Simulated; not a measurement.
All-electron atom: neutral tennessine in [Rn] 5f14 6d10 7s2 7p5 (a chosen configuration; the ground configuration is not known). All-electron calculation, scalar-relativistic Kohn-Sham, r2SCAN, spin-polarised, spherical densities, finite nucleus; open shells are filled with parallel spins first (spin-orbit coupling, left out, can overturn this in heavy ions); meta-GGA in the generalised Kohn-Sham scheme; Fermi nuclear charge, rms radius 6.13 fm (estimated from 0.836 A^(1/3) + 0.57 fm). Program: a radial shooting solver on a logarithmic mesh with Libxc functionals.

Normalised radial functions P(r) = r R(r), r in bohr:

```
   r/bohr * 6d up, o 6d down (the largest magnitude, 1.01, reaches the edge; | marks zero, & curves that meet)
0.0009489                             &
 0.001533                             &
 0.002458                             &
 0.003973                             &
  0.00637                             &
  0.01029                             &
   0.0165                             |&
  0.02646                             |  &
  0.04276                             |     &
  0.06855                             |      &
   0.1108                             &
   0.1776                   &         |
    0.287                             |&
   0.4601                             |             &
   0.7436                   &         |
    1.192  &                          |
    1.927              &              |
    3.089                          &  |
    4.992                             &
    8.003                             &
```

6d up: eigenvalue -32.088 eV, 3 radial nodes at r = 0.112, 0.281, 0.645 bohr, <r> = 1.35 bohr, 90 % of the charge inside 1.98 bohr. 6d down: eigenvalue -31.991 eV, 3 radial nodes at r = 0.112, 0.281, 0.645 bohr, <r> = 1.35 bohr, 90 % of the charge inside 1.97 bohr.

The run behind this took 0.35 s (wall time) on one thread (processor not recorded).
